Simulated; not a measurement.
Values are calculated unless marked as measured or tabulated.
The berkelium ion Bk75+, 22 electrons, occupied as [Ar] 3d4.

Level of theory: scalar-relativistic Kohn-Sham, LDA (Slater exchange, VWN5 correlation), spin-polarised, spherical densities, finite nucleus; open shells are filled with parallel spins first (spin-orbit coupling, left out, can overturn this in heavy ions); Fermi nuclear charge, rms radius 5.82 fm (estimated from 0.836 A^(1/3) + 0.57 fm) (a radial shooting solver on a logarithmic mesh with Libxc functionals).

Energy parts (eV):
part                       energy
total                  -695795.07
kinetic                 867023.32
electron-nucleus      -1630113.80
Hartree                  74732.80
exchange-correlation     -7437.39

Orbitals (lengths in bohr, moments of r in powers of bohr; r(max) is where P^2 peaks):
| orbital | occ. | eigenvalue (eV) | <r^4> | r(max) |
|---|---|---|---|---|
| 1s up | 1 | -138097.1 | 1.472e-07 | 0.007367 |
| 1s down | 1 | -138096.3 | 1.472e-07 | 0.007367 |
| 2s up | 1 | -31190.77 | 0.00001915 | 0.04437 |
| 2s down | 1 | -31164.03 | 0.00001911 | 0.04436 |
| 2p up | 3 | -26546.56 | 0.00001820 | 0.03846 |
| 2p down | 3 | -26522.72 | 0.00001814 | 0.03843 |
| 3s up | 1 | -11888.54 | 0.0005749 | 0.1232 |
| 3s down | 1 | -11854.40 | 0.0005775 | 0.1233 |
| 3p up | 3 | -10576.07 | 0.0006709 | 0.1260 |
| 3p down | 3 | -10543.36 | 0.0006747 | 0.1261 |
| 3d up | 4 | -9665.513 | 0.0004747 | 0.1018 |
| 3d down | 0 | -9625.273 | 0.0004788 | 0.1019 |

The highest occupied level is 3d up at -9665.5 eV. The spin density at the nucleus is -443.1 e/bohr^3 (1s -100.5, 2s -994.4, 3s 651.8). The electron density at the nucleus is 1.042e+07 e/bohr^3 (large components only).

Timing: the run behind this took 0.13 s of wall time on one thread (processor not recorded).
